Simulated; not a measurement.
Reactions of CH$_{9}$AlSiSn, SMILES `[CH3][SnH]([AlH2])[SiH3]`.

Calculated with an electronic-structure code (gas phase, PBE0-D4/def2-TZVP geometries, no zero-point term in ΔE). CBS: MP2 limit from def2 TZ/QZ plus the TZ coupled-cluster correction, frozen cores. This one scheme is used for every species. DFT in def2-TZVPP. B3LYP here is the variant with VWN-RPA as its local correlation; programs differ in this. def2 core potentials past Kr. For Br, Sn outer-core shells are correlated without core-valence functions, which leaves a few kJ/mol of doubt a bond. Scalar relativity is left out up to krypton. Each species was taken in one conformer, which may not be the lowest.

| reaction | MP2/CBS(def2) (eV) | ωB97M-V (eV) | HF/CBS(def2) (eV) | B3LYP-D4 (eV) | CCSD(T)/CBS(def2) (eV) |
| --- | --- | --- | --- | --- | --- |
| `[CH3][SnH]([AlH2])[SiH3]` + `NB(O)O` → `NB(O)O[SiH3]` + `[CH3][SnH2][AlH2]` | -0.56 | -0.62 | -0.90 | -0.61 | -0.57 |
| `[CH3][SnH]([AlH2])[SiH3]` + `CF` → `FC[SiH3]` + `[CH3][SnH2][AlH2]` | 0.66 | 0.51 | 0.48 | 0.57 | 0.61 |
| `[CH3][SnH]([AlH2])[SiH3]` + `CO[SiH](O)Br` → `CO[SiH](Br)O[SiH3]` + `[CH3][SnH2][AlH2]` | -0.71 | -0.75 | -1.06 | -0.75 | -0.71 |
| `[CH3][SnH]([AlH2])[SiH3]` + `BB(N)O` → `[CH3][SnH]([OH])[AlH2]` + `BB(N)[SiH3]` | 1.34 | 1.32 | 1.41 | 1.26 | 1.30 |
| `[CH3][SnH]([AlH2])[SiH3]` + `CC(C)CO` → `[CH3][SnH]([CH3])[SiH3]` + `C[CH]([AlH2])CO` | 0.43 | 0.43 | 0.54 | 0.47 | 0.47 |

Largest T1 diagnostic: 0.014, for `BB(N)[SiH3]`.

Wall times of runs on species here (5 to 15 atoms): PBE0-D4/def2-TZVPP single point (14 runs), 0.55 to 7 s each on 2 to 4 threads, plus one NVIDIA H100 GPU for 2 of the runs; PBE0-D4/def2-TZVP vibrational analysis (8 runs), 7.5 s to 3.9 min each on 2 to 4 threads. They ran on various AMD EPYC, Arm Neoverse and Intel Xeon processors (where recorded). Some hosts and some GPUs were shared, so the times are rough. The program was a development build.
